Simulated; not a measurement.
The numbers below are computed, except where a source is named.
Isoelectronic series with 74 electrons, all held in the configuration [Xe] 4f14 5d6, which need not be the ground one along the series. Code: a radial shooting solver on a logarithmic mesh with Libxc functionals. Model: Dirac Kohn-Sham, LDA (Slater exchange, Perdew-Wang correlation), spin-unpolarised, spherical densities, point nucleus; open shells are shared between the two j in proportion to 2j + 1. Total energies (hartree) and mean radii <r> (bohr):

[
 {"ion": "Ir3+", "E (hartree)": "-17845.7657", "5d5/2": "1.566", "5d3/2": "1.521", "5p3/2": "1.154"},
 {"ion": "Au5+", "E (hartree)": "-19031.0603", "5d5/2": "1.354", "5d3/2": "1.320", "5p3/2": "1.071"},
 {"ion": "Tl7+", "E (hartree)": "-20264.5119", "5d5/2": "1.211", "5d3/2": "1.182", "5p3/2": "0.9999"},
 {"ion": "Bi9+", "E (hartree)": "-21547.1620", "5d5/2": "1.103", "5d3/2": "1.078", "5p3/2": "0.9379"},
 {"ion": "At11+", "E (hartree)": "-22880.1950", "5d5/2": "1.017", "5d3/2": "0.9943", "5p3/2": "0.8838"},
 {"ion": "Fr13+", "E (hartree)": "-24264.9365", "5d5/2": "0.9468", "5d3/2": "0.9253", "5p3/2": "0.8360"},
 {"ion": "Ac15+", "E (hartree)": "-25702.8616", "5d5/2": "0.8871", "5d3/2": "0.8668", "5p3/2": "0.7935"},
 {"ion": "Pa17+", "E (hartree)": "-27195.6090", "5d5/2": "0.8357", "5d3/2": "0.8162", "5p3/2": "0.7553"},
 {"ion": "Np19+", "E (hartree)": "-28745.0018", "5d5/2": "0.7907", "5d3/2": "0.7719", "5p3/2": "0.7209"},
 {"ion": "Am21+", "E (hartree)": "-30353.0721", "5d5/2": "0.7509", "5d3/2": "0.7327", "5p3/2": "0.6896"},
 {"ion": "Bk23+", "E (hartree)": "-32022.0931", "5d5/2": "0.7153", "5d3/2": "0.6976", "5p3/2": "0.6610"},
 {"ion": "Es25+", "E (hartree)": "-33754.6189", "5d5/2": "0.6833", "5d3/2": "0.6659", "5p3/2": "0.6348"},
 {"ion": "Md27+", "E (hartree)": "-35553.5335", "5d5/2": "0.6543", "5d3/2": "0.6372", "5p3/2": "0.6106"},
 {"ion": "Lr29+", "E (hartree)": "-37422.1131", "5d5/2": "0.6278", "5d3/2": "0.6110", "5p3/2": "0.5883"},
 {"ion": "Db31+", "E (hartree)": "-39364.1048", "5d5/2": "0.6035", "5d3/2": "0.5869", "5p3/2": "0.5675"},
 {"ion": "Bh33+", "E (hartree)": "-41383.8280", "5d5/2": "0.5812", "5d3/2": "0.5648", "5p3/2": "0.5482"},
 {"ion": "Mt35+", "E (hartree)": "-43486.3061", "5d5/2": "0.5606", "5d3/2": "0.5442", "5p3/2": "0.5301"},
 {"ion": "Rg37+", "E (hartree)": "-45677.4417", "5d5/2": "0.5415", "5d3/2": "0.5252", "5p3/2": "0.5132"},
 {"ion": "Mc41+", "E (hartree)": "-50355.1980", "5d5/2": "0.5070", "5d3/2": "0.4909", "5p3/2": "0.4824"},
 {"ion": "Ts43+", "E (hartree)": "-52860.6403", "5d5/2": "0.4915", "5d3/2": "0.4753", "5p3/2": "0.4683"}
]

Time and hardware: 20 timed runs behind this needed 0.17 to 0.25 s of wall time each (median 0.21 s), on one thread (processor not recorded).
